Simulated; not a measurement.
The numbers below are computed, except where a source is named.
All-electron atom: the berkelium ion Bk+ in [Rn] 5f9 7s1. Level of theory: scalar-relativistic Kohn-Sham, Slater X-alpha with alpha = 1.039, spin-polarised, spherical densities, finite nucleus; open shells are filled with parallel spins first (spin-orbit coupling, left out, can overturn this in heavy ions); Fermi nuclear charge, rms radius 5.82 fm (estimated from 0.836 A^(1/3) + 0.57 fm) (a radial shooting solver on a logarithmic mesh with Libxc functionals).

Unscreened Slater integrals over Kohn-Sham orbitals (cm^-1). They are taken over the spin-up orbitals.

F0(7s,7s): 59293
F0(7s,5f): 74735
G3(7s,5f): 4167.1
F0(7s,6p): 72067
G1(7s,6p): 7569.9
F0(7s,6s): 73834
G0(7s,6s): 2987.5
F0(5f,5f): 176890
F2(5f,5f): 87732
F4(5f,5f): 57235
F6(5f,5f): 42006
F0(5f,6p): 138620
F2(5f,6p): 60570
G2(5f,6p): 38885
G4(5f,6p): 28820
F0(5f,6s): 160750
G3(5f,6s): 49539
F0(6p,6p): 122040
F2(6p,6p): 66590
F0(6p,6s): 133880
G1(6p,6s): 82354
F0(6s,6s): 151750

Derived for the open shells (J is the average intra-shell exchange parameter used in DFT+U). 5f: F4/F2 = 0.652, F6/F2 = 0.479, J = (286 F2 + 195 F4 + 250 F6)/6435 = 7266 cm^-1.

Time and hardware: the run behind this took 0.44 s (wall time) on one thread (processor not recorded).
